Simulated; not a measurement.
The same molecule with X = O, S, Se. PBE0-D4/def2-TZVP geometries, multiplicity 1. Each molecule was computed in one conformer, which needn't be the lowest.

Scalar relativity is left out up to krypton.

```csv
X,molecule,mean X–B bond length / Å,mean X–H bond length / Å,LUMO energy (PBE0/def2-TZVPP) / eV,HOMO–LUMO gap (B3LYP/def2-TZVPP) / eV,HOMO energy (PBE0/def2-TZVPP) / eV
O,`CCBO`,1.355,0.962,0.11,7.95,-8.28
Se,`CCB[SeH]`,1.915,1.472,-0.98,6.17,-7.57
```

(1) Give the row for X = S, `CCBS`. (Best estimate.)

Answers

(1) The calculation gave: 
| X | molecule | mean X–B bond length / Å | mean X–H bond length / Å | LUMO energy (PBE0/def2-TZVPP) / eV | HOMO–LUMO gap (B3LYP/def2-TZVPP) / eV | HOMO energy (PBE0/def2-TZVPP) / eV |
| --- | --- | --- | --- | --- | --- | --- |
| S | `CCBS` | 1.778 | 1.346 | -0.81 | 6.84 | -8.09 |

From O to Se the mean X–B bond length rises at each step, by 0.560 Å in all; the mean X–H bond length rises at each step, by 0.510 Å in all; the LUMO energy (PBE0/def2-TZVPP) falls at each step, by 1.09 eV in all; the HOMO–LUMO gap (B3LYP/def2-TZVPP) falls at each step, by 1.78 eV in all; the HOMO energy (PBE0/def2-TZVPP) rises at each step, by 0.71 eV in all. Bonds lengthen as the atom grows down the group.

B3LYP here is the variant with VWN-RPA as its local correlation; programs differ in this.

Spin–orbit coupling is left out; it splits and shifts lone-pair levels of the heavy atoms by tenths of an eV.

Positive LUMOs are unbound, so they and the gaps depend on the basis.

Wall-clock times of runs on species here (11 atoms): PBE0-D4/def2-TZVPP single point (3 runs), 2.9 to 5.5 s each on 2 to 4 threads; PBE0-D4/def2-TZVP relaxation (3 runs), 18 to 51 s each on 2 to 4 threads; PBE0-D4/def2-TZVP vibrational analysis (2 runs), 4 to 4.3 min each on 2 threads. The processor was Arm Neoverse V1 (where recorded). Some hosts were shared with other jobs. The program was a development build.
